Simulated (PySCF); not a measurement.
Computed XPS line lists of a few unrelated compounds.

Method: PySCF 2.14.0, delta-SCF UKS SCAN, pcX-2 on the ionised atom, pcseg-1 elsewhere, spin-free X2C. Geometries: PBE0-D3(BJ)/def2-SVP; isolated species, one conformer each.

Line lists (1s up to Mg, 2p3/2 beyond; areas count atoms within a level, one atom standing for each set equivalent by bonding):
1. B 1s: 197.37 eV; C 1s: 290.46 (area 1), 290.65 (area 2), 291.25 (area 2) eV; N 1s: 404.56 eV; O 1s: 539.32 eV
2. C 1s: 290.23 (area 1), 291.01 (area 1), 291.21 (area 1), 292.50 (area 1) eV; F 1s: 692.58 eV
3. C 1s: 290.09 (area 1), 290.56 (area 1), 290.66 (area 1) eV; Si 2p3/2: 106.17 (area 1), 106.34 (area 1) eV
4. C 1s: 293.77 eV; N 1s: 406.28 eV; O 1s: 541.53 eV

Structures:
A. `CCC[SiH2][SiH3]`
B. `OB(O)c1ccncc1`
C. `C/C=C(\C)F`
D. `c1nnco1`

Match each list to its structure.

- 1 = B: no other candidate has this set of levels. B 1s: 197.37 three-coordinate boron; C 1s: 290.46 substituted aromatic carbon, 290.65 aromatic CH carbon (×2), 291.25 aromatic CH next to a ring nitrogen (×2); N 1s: 404.56 pyridine-type nitrogen; O 1s: 539.32 boron-bound oxygen (×2).
- 2 = C: no other candidate has this set of levels. C 1s: 290.23 alkene CH carbon, 291.01 allylic carbon, 291.21 allylic carbon, 292.50 vinylic C–F carbon; F 1s: 692.58 vinyl fluorine.
- 3 = A: no other candidate has this set of levels. C 1s: 290.09 sp3 carbon bound to silicon, 290.56 methyl carbon, 290.66 chain CH2 carbon; Si 2p3/2: 106.17 SiH2 silicon, 106.34 SiH3 silicon.
- 4 = D: no other candidate has this set of levels. C 1s: 293.77 aromatic CH next to a ring nitrogen (×2); N 1s: 406.28 pyridine-type nitrogen (×2); O 1s: 541.53 furan-type oxygen.

Spin–orbit coupling isn't in the SCF: each 2p doublet comes from a relaxed spin-free hole plus a matrix of the shell (mean-field spin–orbit coupling and the ground-state 2p splitting), with 2p3/2 averaged over its two sublevels.

Timing: 4 timed runs behind this (inputs of 7 to 17 atoms) took 13 to 78 s of wall time each, on one thread of Arm Neoverse V1 (where recorded). Some hosts were shared with other jobs, which can slow a run.
